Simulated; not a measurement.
Consider the formal exchange of groups at a C–C bond: `FCCC[SiH3]` + `[SH][SnH3]` → `[SiH3][CH2][SnH2][SH]` + `CCF`.

Isolated molecules relaxed with PBE0-D4/def2-TZVP; ΔE leaves out vibrations. CCSD(T)/CBS is the MP2 limit (def2-TZVPP, def2-QZVPP) plus CCSD(T) − MP2 in def2-TZVPP, frozen cores. Functionals use def2-TZVPP. B3LYP here is the variant with VWN-RPA as its local correlation; programs differ in this. def2 core potentials past Kr. For Sn outer-core shells are correlated without core-valence functions, which leaves a few kJ/mol of doubt a bond. Each species was taken in one conformer, which may not be the lowest.

`FCCC[SiH3]`:

Z-matrix (Å, degrees):
```
C
C 1 1.508
F 1 1.386 2 110.3
H 1 1.095 2 111.2 3 -119.0
H 1 1.094 2 111.3 3 119.2
C 2 1.525 1 113.3 3 61.9
H 2 1.095 1 108.5 3 -61.0
H 2 1.096 1 107.5 3 -175.7
Si 6 1.876 2 113.6 1 -178.1
H 6 1.095 2 109.7 1 -56.6
H 6 1.096 2 110.2 1 60.1
H 9 1.490 6 110.3 2 -59.8
H 9 1.487 6 110.8 2 180.0
H 9 1.489 6 110.3 2 59.5
```

`[SH][SnH3]`:

Z-matrix (Å, degrees):
```
Sn
S 1 2.406
H 1 1.706 2 109.4
H 1 1.701 2 104.7 3 119.6
H 1 1.706 2 109.5 3 -120.9
H 2 1.343 1 93.9 3 59.9
```

`[SiH3][CH2][SnH2][SH]`:

Z-matrix (Å, degrees):
```
Si
C 1 1.870
H 1 1.485 2 110.5
H 1 1.490 2 110.2 3 119.6
H 1 1.487 2 110.5 3 -120.8
Sn 2 2.145 1 114.2 3 68.5
H 2 1.094 1 110.0 3 -171.5
H 2 1.093 1 110.2 3 -53.1
S 6 2.410 2 109.7 1 -24.2
H 6 1.705 2 111.1 1 90.5
H 6 1.710 2 110.9 1 -144.7
H 9 1.343 6 94.0 2 -65.4
```

`CCF`:

Cartesian coordinates in Å:
```
C 0.141 0.736 0.175
C -0.105 -0.721 -0.104
F -0.729 -0.871 -1.333
H 0.633 0.850 1.144
H -0.799 1.290 0.199
H 0.785 1.174 -0.591
H -0.757 -1.171 0.651
H 0.830 -1.287 -0.141
```

Is it downhill or uphill in electronic energy at CCSD(T)/CBS, and by how much? (An estimate is asked.)

The program gave: Downhill: ΔE = -12.0 kcal/mol.

What do these levels give: PBE0-D4, B3LYP-D4, ωB97X-V, ωB97M-V, PBE, PBE0, B3LYP, HF/def2-TZVPP, MP2/def2-TZVPP, CCSD/def2-TZVPP, HF/def2-QZVPP, HF/CBS(def2)? (Best estimate.)

Computed: PBE0-D4 -10.0, B3LYP-D4 -10.4, ωB97X-V -9.2, ωB97M-V -9.8, PBE -9.4, PBE0 -9.3, B3LYP -9.1, HF/def2-TZVPP -8.1, MP2/def2-TZVPP -12.4, CCSD/def2-TZVPP -10.2, HF/def2-QZVPP -8.1, HF/CBS(def2) -8.1 kcal/mol.

Largest T1 diagnostic among the species: 0.012.

In def2-TZVPP, CCSD(T) changes the Hartree–Fock value by −2.7 kcal/mol (the triples alone add −0.5 kcal/mol) and MP2 changes it by −4.3 kcal/mol. The D4 term adds −1.3 kcal/mol with B3LYP and −0.7 kcal/mol with PBE0; it sums over pairs of atoms, weighted by their polarisabilities, and B3LYP, whose exchange is more repulsive, gets the larger term.

Wall times of runs on species here (6 to 14 atoms): PBE0-D4/def2-TZVPP single point (4 runs), 1 to 3.5 s each on 2 to 4 threads; B97M-V/def2-TZVPP single point (2 runs), 2.5 to 5.5 s each on 2 threads; wB97X-V/def2-TZVPP single point (4 runs), 2.7 to 9 s each on 2 to 4 threads; MP2/def2-QZVPP single point (4 runs), 4.4 to 33 s each on 2 to 4 threads; PBE0-D4/def2-TZVP relaxation (4 runs), 5.5 to 76 s each on 2 to 4 threads; CCSD(T)/def2-TZVPP single point (4 runs), 7 s to 5 min each on 2 to 4 threads. The processor was Arm Neoverse V2 (where recorded). Some hosts were shared, and the program was a development build.
